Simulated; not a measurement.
Removal energies from neutral livermorium, [Rn] 5f14 6d10 7s2 7p4, by Delta-SCF beside the eigenvalue of the level emptied. All-electron calculation, scalar-relativistic Kohn-Sham, PBE, spin-polarised, spherical densities, finite nucleus; Fermi nuclear charge, rms radius of each element as measured or else 0.836 A^(1/3) + 0.57 fm. Program: a radial shooting solver on a logarithmic mesh with Libxc functionals. Open shells are filled with parallel spins first.

| removed from | final configuration | Delta-SCF (eV) | -eigenvalue (eV) |
|---|---|---|---|
| 7p | [Rn] 5f14 6d10 7s2 7p3 | 7.641 | 4.555 |
| 7s | [Rn] 5f14 6d10 7s1 7p4 | 25.279 | 21.019 |
| 6d | [Rn] 5f14 6d9 7s2 7p4 | 31.633 | 26.205 |
| 6p | [Hg] 5f14 6p5 6d10 7s2 7p4 | 100.73 | 94.280 |

Cost: 5 timed runs behind this took 0.3 to 2.8 s of wall time each (median 0.31 s), on one thread (processor not recorded).
